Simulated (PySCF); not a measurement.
**C₆ coefficients of unlike pairs at BP86**

Calculated with PySCF 2.14 from the dipole response of each species, C₆(A,B) = (3/π) ∫ α_A(iu) α_B(iu) du, in atomic units, from isotropic polarisabilities. For ions this is the dispersion term alone; charge-induced terms of lower order in 1/R come first.

```csv
species,configuration,basis,relativity,α (bohr³),C₆ (like pair)
O²⁺,[He] 2s2 2p2 (3P),"aug-cc-pVTZ with one added diffuse shell each of s, p, d, f type (6s5p4d3f)",none,1.743,2.341
N³⁺,[He] 2s2 (1S),aug-cc-pCVTZ-DK (7s6p4d2f),spin-free X2C,2.107,2.092
Rn,[Rn] (1S),aug-cc-pwCVTZ-DK3 (11s10p8d5f1g),spin-free X2C,35.39,439.7
Xe³⁺,[Kr] 4d10 5s2 5p3 (4S),"x2c-QZVPPall with one added diffuse shell each of s, p, d, f type (14s10p8d5f1g)",spin-free X2C,9.418,56.06
```

Question: Estimate C₆ for Rn with N³⁺.

Answer: The integral gives 30.12. The combination rule 2 C_A C_B / (C_A α_B/α_A + C_B α_A/α_B) gives 30.00 and the geometric mean 30.33.

No spin-orbit coupling is included.

The other pairs:

```csv
pair,C₆
"Xe³⁺, N³⁺",10.71
"Xe³⁺, O²⁺",11.39
"Rn, O²⁺",30.12
"Xe³⁺, Rn",152.0
"N³⁺, O²⁺",2.143
```
